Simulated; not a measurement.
Reaction (redistribution): `N[SiH2][O][GeH3]` + `CC#C[SiH3]` → `CC#[C][GeH3]` + `N[SiH2]O[SiH3]`

Calculated with an electronic-structure code (gas phase, PBE0-D4/def2-TZVP geometries, no zero-point term in ΔE). CBS: MP2 limit from def2 TZ/QZ plus the TZ coupled-cluster correction, frozen cores. Functionals use def2-TZVPP. For Ge outer-core shells are correlated without core-valence functions, which leaves a few kJ/mol of doubt a bond. Scalar relativity is left out up to krypton. One conformer a species, not always the lowest.

`N[SiH2][O][GeH3]`:

```xyz
11

N     1.683    0.287   -1.704
Si    0.532    0.712   -0.521
O    -0.195   -0.571    0.190
Ge   -1.436   -0.777    1.438
H     1.391   -0.066   -2.601
H     2.578   -0.091   -1.437
H     1.244    1.496    0.524
H    -0.507    1.536   -1.193
H    -1.622   -2.291    1.592
H    -0.936   -0.138    2.746
H    -2.733   -0.097    0.965
```

`CC#C[SiH3]`:

Cartesian coordinates in Å:
```
C -0.618 -2.093 0.475
C -0.219 -0.737 0.168
C 0.114 0.397 -0.089
Si 0.619 2.096 -0.475
H -0.080 -2.808 -0.154
H -1.689 -2.231 0.306
H -0.405 -2.334 1.519
H 0.385 2.974 0.699
H -0.168 2.608 -1.626
H 2.062 2.128 -0.823
```

`CC#[C][GeH3]`:

```xyz
10

C    -1.497   -0.815   -1.491
C    -0.540   -0.291   -0.538
C     0.258    0.146    0.256
Ge    1.509    0.822    1.503
H    -1.075   -1.660   -2.041
H    -1.785   -0.049   -2.215
H    -2.402   -1.159   -0.984
H     0.850    1.934    2.331
H     2.721    1.387    0.749
H     1.961   -0.315    2.430
```

`N[SiH2]O[SiH3]`:

```xyz
11

N     1.741   -1.554   -0.329
Si    0.837   -0.158   -0.689
O    -0.432    0.100    0.317
Si   -1.696    1.031    0.754
H     2.375   -1.580    0.452
H     1.396   -2.472   -0.555
H     1.749    1.007   -0.573
H     0.299   -0.316   -2.062
H    -2.680    1.130   -0.357
H    -2.352    0.413    1.933
H    -1.238    2.400    1.109
```

Q: Is it downhill or uphill in electronic energy at CCSD(T)/CBS, and by how much? (Estimate.)

A: the program gave: Downhill: ΔE = -49.8 kJ/mol.

Q: What do these levels give: PBE0-D4, B2PLYP, PBE, HF/def2-TZVPP, CCSD/def2-TZVPP, MP2/def2-QZVPP? (An estimate is asked.)

A: Computed: PBE0-D4 -45.0, B2PLYP -47.7, PBE -40.1, HF/def2-TZVPP -53.6, CCSD/def2-TZVPP -51.7, MP2/def2-QZVPP -51.0 kJ/mol.

Largest T1 diagnostic among the species: 0.012.

From PBE to PBE0 (25 % exact exchange), in def2-TZVPP and without D4, ΔE moves by −5.0 kJ/mol.

Wall times of runs on species here (10 to 11 atoms): PBE0-D4/def2-TZVPP single point (4 runs), 1.8 to 3.3 s each; MP2/def2-QZVPP single point (4 runs), 12 to 25 s each; PBE0-D4/def2-TZVP relaxation (4 runs), 9.5 to 24 s each; CCSD(T)/def2-TZVPP single point (4 runs), 59 s to 3 min each; PBE0-D4/def2-TZVP vibrational analysis (2 runs), 83 s to 2.7 min each. They ran on 2 to 4 threads of Arm Neoverse V1 or Arm Neoverse V2 (where recorded). Some hosts were shared with other jobs. The program was a development build.
